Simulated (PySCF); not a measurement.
Compound: C5H5ClSi.
SMILES with atom numbers: `[CH:1]#[C:2][C:3]1=[CH:4][SiH2:5][C@H:6]1[Cl:7]`

NICS is the negative of the GIAO shielding at a point without a nucleus: at the ring centre (0) and 1 Å above and below it (1); zz is the component along the ring normal. Level: GIAO PBE0/pcSseg-1 (PySCF, non-relativistic, gas phase) on the GFN2-xTB geometry, one conformer.

Ring bond lengths (Å), with Mayer bond orders in brackets: C3–C4 1.350 (1.72), C4–Si5 1.884 (0.93), Si5–C6 1.945 (0.82), C6–C3 1.508 (0.95).

Question: What do the NICS probes read (ppm)?

Answer: 
| ring | type | NICS(0) | NICS(1), two faces | NICS(1)zz, two faces | rms pucker (Å) | centre to ring atoms, mean (Å) |
| --- | --- | --- | --- | --- | --- | --- |
| C3–C4–Si5–C6 | 4-membered ring with Si; formal bonds 1 double, 3 single | 0.0 | -3.9 / -2.0 | -0.1 / 4.6 | 0.01 | 1.18 |

Question: What can be read from them?

Answer: 
- C3–C4–Si5–C6: mean NICS(1)zz 2.2 ppm, near zero. Si5, C6 have four or more neighbours, so the value isn't read as a sign of a π ring current. The two faces differ by 4.7 ppm, so no symmetry operation interchanges them.

Question: At the first NICS(1) probe listed for ring C3–C4–Si5–C6, 1 Å off the ring, what do the in-plane components average?

Answer: The isotropic value is a third of the trace: (3 × -3.9 − (-0.1))/2 = -5.8 ppm.

Question: List the ring angles and the Hirshfeld charges of the ring atoms.

Answer: 
- C3–C4–Si5–C6: C3 104.6° (+0.008 e), C4 95.2° (-0.125 e), Si5 72.4° (+0.351 e), C6 87.8° (-0.084 e); sum 360.0° against 360° for a flat convex ring.

Cost: the PBE0/pcSseg-1 NMR shielding run behind this (12 atoms in its input) needed 22 s of wall time on one thread of Arm Neoverse V2, with a peak memory of 0.73 GiB. The host was shared, so the time is rough.
